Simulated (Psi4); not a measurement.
OZn (SMILES [O]=[Zn]), singlet, at a GFN2-xTB geometry (such geometries of metal compounds can be far from the true shape). Base run: B3LYP/aug-cc-pVDZ (Psi4).

Here is a job for Psi4.
```
memory 2 GB

molecule {
0 1
  Zn   -0.00000000   -0.00000000   -0.33822725
  O     0.00000000    0.00000000    1.26835217
}

set basis aug-cc-pvdz

energy('b3lyp')
print_variables()
```

Variants of this job, named by their change:

| change | ΔE vs base (mEh) | basis functions | orbitals kept | dipole (D) | SCF cycles |
|---|---|---|---|---|---|
| base | 0.000 | 82 | 82 | 5.53 | 13 |
| s_tolerance = 1e-6 (with s_orthogonalization canonical) | 0.000 | 82 | 82 | 5.53 | 13 |
| s_tolerance = 1e-5 (with s_orthogonalization canonical) | 0.000 | 82 | 82 | 5.53 | 13 |
| s_tolerance = 1e-4 (with s_orthogonalization canonical) | 0.000 | 82 | 82 | 5.53 | 13 |
| s_orthogonalization = symmetric | 0.000 | 82 | 82 | 5.53 | 13 |
| s_tolerance = 1e-3 (with s_orthogonalization canonical) | 0.000 | 82 | 82 | 5.53 | 13 |
| s_tolerance = 1e-2 (with s_orthogonalization canonical) | … | 82 | … | … | 13 |
| s_orthogonalization = partialcholesky | 0.000 | 82 | 82 | 5.53 | 13 |
| puream = off | … | … | … | 5.53 | 13 |

Problem. Complete the blanks.

Solution. 
- s_tolerance = 1e-2 (with s_orthogonalization canonical), ΔE vs base (mEh): 12.404
- s_tolerance = 1e-2 (with s_orthogonalization canonical), orbitals kept: 77
- s_tolerance = 1e-2 (with s_orthogonalization canonical), dipole (D): 5.61
- puream = off, ΔE vs base (mEh): -5.391
- puream = off, basis functions: 94
- puream = off, orbitals kept: 94
